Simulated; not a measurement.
C₄H₄MnO₁₀⁻ (relaxed from a model of cis-[Mn(H2O)2(ox)2]-, whose bonding it doesn't keep). Total charge -1; quintet. Geometry PBE-D4/def2-SVP, basis def2-TZVP.

```xyz
19

C     0.235   -1.940   -1.805
C    -0.433   -2.831   -0.701
C    -1.090    2.420    0.862
C    -1.939    1.550    1.849
Mn   -0.588   -0.238    0.247
O     2.073    1.251   -0.989
O     1.467   -0.229    1.083
O     0.173   -0.647   -1.495
O     0.763   -2.396   -2.803
O    -0.515   -4.042   -0.800
O    -0.860   -2.113    0.329
O    -0.443    1.660   -0.023
O    -1.030    3.634    0.912
O    -2.658    2.041    2.701
O    -1.768    0.252    1.641
H     1.297    1.816   -0.740
H     1.599    0.586   -1.552
H     1.885    0.349    0.343
H     1.831   -1.123    0.939
```

| run | HOMO (eV) | LUMO (eV) |
| --- | --- | --- |
| A | -4.42 | -0.03 |
| B | -2.63 | -0.50 |
| C | -6.84 | 2.01 |
| D | -3.08 | -0.75 |

Single mean-field runs in def2-TZVP are fitted with def2-universal-jkfit. In the quintet geometry the species has come apart into loosely held pieces.

HOMO and LUMO are taken over both spins.

Problem. The runs used PBE, PBE0, r2SCAN, ωB97M-V. Estimate which is which.

Solution. A PBE0 (25 % exact exchange); B PBE (0 % exact exchange); C ωB97M-V (range-separated); D r2SCAN (0 % exact exchange). Exact exchange lowers occupied and raises empty levels; among semilocal functionals meta-GGAs tend to open the gap a little, and such runs are hard to tell apart. The gap grows from 2.13 eV (PBE) to 8.85 eV (ωB97M-V).

Timing: 4 timed runs behind this (inputs of 19 atoms) took 3.8 to 7 s of wall time each, on one NVIDIA H100 GPU, with 2 threads of AMD EPYC 7R13. For example: PBE-D4/def2-TZVP single point, 6.5 s; wB97M-V/def2-TZVP single point, 7 s. The times give a sense of scale, and aren't a controlled comparison. The hosts and some GPUs were shared, so the times are rough. The program was a development build.
